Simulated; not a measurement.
Cl, configuration [Ne] 3s2 3p5 (the NIST ground configuration).

All-electron calculation, scalar-relativistic Kohn-Sham, SCAN, spin-polarised, spherical densities, finite nucleus; open shells are filled with parallel spins first; meta-GGA in the generalised Kohn-Sham scheme; Fermi nuclear charge, rms radius 3.3654 fm. Program: a radial shooting solver on a logarithmic mesh with Libxc functionals.

Energy parts (hartree):
total: -461.66415
kinetic: 463.76144
electron-nucleus: -1100.76127
Hartree: 203.65831
exchange-correlation: -28.32263

Orbitals (lengths in bohr, moments of r in powers of bohr; <r^-3> diverges for s and p1/2; r(90%) holds 90 % of the orbital's charge):
orbital	occ.	eigenvalue (hartree)	<r^-3>	r(90%)
1s up	1	-101.6463	-	0.163
1s down	1	-101.6375	-	0.163
2s up	1	-9.48361	-	0.691
2s down	1	-9.47925	-	0.691
2p up	3	-7.16297	102.8	0.673
2p down	3	-7.15369	102.6	0.673
3s up	1	-0.81736	-	2.34
3s down	1	-0.76962	-	2.36
3p up	3	-0.34755	7.518	2.87
3p down	2	-0.30483	7.289	2.95

The highest occupied level is 3p down at -8.295 eV. For comparison, the ionisation energy in NIST's Atomic Spectra Database is 12.968 eV (measured). In exact Kohn-Sham theory the highest level is minus the ionisation energy, but local and semilocal functionals leave it too shallow, through self-interaction and a potential that decays too fast; potentials with the right tail come closer. Summed over all electrons, <r^2> = 27.46 bohr^2, which gives a Langevin (diamagnetic) susceptibility term of -21.7 x 10^-6 cm^3/mol. The spin density at the nucleus is 0.1840 e/bohr^3 (1s -0.1745, 2s 0.1792, 3s 0.1792). The density falls to 0.001 e/bohr^3 at r = 3.88 bohr. Spin moment in Bohr magnetons: 1. The electron density at the nucleus is 3599 e/bohr^3 (large components only).

Run time: the calculation behind this took 0.24 s of wall time on one thread (processor not recorded).
